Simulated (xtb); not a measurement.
xtb input:

```bash
xtb mol.xyz --gfn 2 --sp --chrg 1 --uhf 1
```
mol.xyz:
```
3

Si     0.00296417    -0.00425740     0.93626949
Br     1.06311508    -1.61260081    -0.19795821
Br    -1.06430074     1.61430377    -0.17654958
```

Problem. Predict the final energy.

Solution. -9.42880 Eh (GFN2-xTB).
